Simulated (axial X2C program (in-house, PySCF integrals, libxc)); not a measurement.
# Spin–orbit effects down a group: molecules with Be (ions), MP2

Computed with an in-house relativistic program for diatomic molecules, spin-free (one-electron X2C) or two-component (2c: spin–orbit coupling with atomic mean-field Coulomb and Gaunt terms, which also bring small scalar terms), in Dyall basis sets with cores contracted in-house; open shells are unrestricted.

Basis sets: At dyall-acv3z, Be dyall-av3z, Br dyall-acv3z, Cl dyall-av3z, F dyall-av3z, I dyall-acv3z. Frozen shells (counts by l): BeF⁻ F 1s, Be 1s, 10 electrons correlated; BeCl⁻ Cl 2s1p, Be 1s, 10 electrons correlated; BeBr⁻ Br 3s2p1d, Be 1s, 10 electrons correlated; BeI⁻ I 4s3p2d, Be 1s, 10 electrons correlated; BeAt⁻ At 5s4p3d1f, Be 1s, 10 electrons correlated. Where the outer core of a metal is frozen, bonds come out longer and ionisation energies lower.

```csv
molecule,spin-free state,Re (Å),ωe (cm⁻¹),De (eV),2c state,Re 2c (Å),ωe 2c (cm⁻¹),De 2c (eV)
BeF⁻,"M_S = 0, Λ = 0",1.419,1051.4,3.59,Ω = 0,1.419,1051.5,3.59
BeCl⁻,"M_S = 0, Λ = 0",1.924,592.9,1.65,Ω = 0,1.924,592.8,1.65
BeBr⁻,"M_S = 0, Λ = 0",2.116,458.0,1.25,Ω = 0,2.116,457.6,1.25
BeI⁻,"M_S = 0, Λ = 0",2.446,316.2,0.80,Ω = 0,2.449,314.2,0.79
BeAt⁻,"M_S = 0, Λ = 0",2.564,283.9,0.73,Ω = 0,2.595,270.7,0.71
```

Fragments in 2c: F- + Be, Cl- + Be, Br- + Be, I- + Be, At- + Be. Each entry is the lowest single determinant of a limited PBE0 search at one distance. De goes to single-determinant-based atoms at the same level (for ions the charge split of lowest energy) and is withheld (n/a) where an atom does not fit its ground term or J level. Main or longest-lived isotopes.

Cost: 10 timed runs behind this (inputs of 2 atoms) needed 1.7 to 11 s of wall time each (median 3.9 s), on one thread of Arm Neoverse V1 or Arm Neoverse V2. The hosts were shared with other jobs.
